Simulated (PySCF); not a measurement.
Intended: CCl$_{3}$ (SMILES Cl[C-](Cl)Cl), charge -1, singlet, at a GFN2-xTB geometry, M062X/def2-SV(P) (PySCF).

The PySCF input:
```python
from pyscf import gto, scf, dft

mol = gto.Mole()
mol.atom = '''
C 
Cl 1 1.822483
Cl 1 1.822483 2 104.802122
Cl 1 1.822483 2 104.802122 3 -110.068911
'''
mol.basis = 'def2-sv(p)'
mol.charge = 0
mol.verbose = 4
mol.build()

mf = dft.RKS(mol)
mf.xc = 'm062x'
mf.kernel()
```

The log (banner, timings and long lists left out):

```
Traceback (most recent call last):
  File "input.py", line 13, in <module>
  File "site-packages/pyscf/gto/mole.py", line 2604, in build
  File "site-packages/pyscf/gto/mole.py", line 2392, in nelec
RuntimeError: Electron number 57 and spin 0 are not consistent
Note mol.spin = 2S = Nalpha - Nbeta, not 2S+1
```

Problem. Diagnose this run.

Solution. The charge was typed as 0. The program stops before any SCF cycle: `RuntimeError: Electron number 57 and spin 0 are not consistent`. Mend: charge=-1.
```diff
 mol.basis = 'def2-sv(p)'
-mol.charge = 0
+mol.charge = -1
 mol.build()
```
The mended run converges to -1418.16590 Eh.
